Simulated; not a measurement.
Molecule: SF₂, net charge 0, triplet state. SMILES of the parent species: FSF
Geometry from a B3LYP-D3(BJ)/def2-TZVP optimisation:
```xyz
3

F     -1.1164    -0.5842     0.0251
S      0.0037     0.6643    -0.0269
F      1.1098    -0.5967     0.0227
```
Charge 0, spin multiplicity 3.

**Question.** Give the harmonic wavenumbers at B3LYP-D3(BJ)/def2-TZVP (finite differences of forces, unscaled).

**Answer.** 148, 466, 721 cm⁻¹. Zero-point energy 1.9 kcal/mol.

**Question.** From these and the geometry, give the ideal-gas thermochemistry at 298.15 K and 1 atm (rigid rotor, harmonic oscillator).

**Answer.** Point group C2v, rotational symmetry number 2. Rotational constants 18.43, 10.73, 6.784 GHz. S(trans) 38.66, S(rot) 21.62, S(vib) 3.72, S(elec, spin only) 2.18, S 66.2 cal/(mol K). H(298) - H(0) 3.00 kcal/mol; G - E(el) -14.8 kcal/mol.
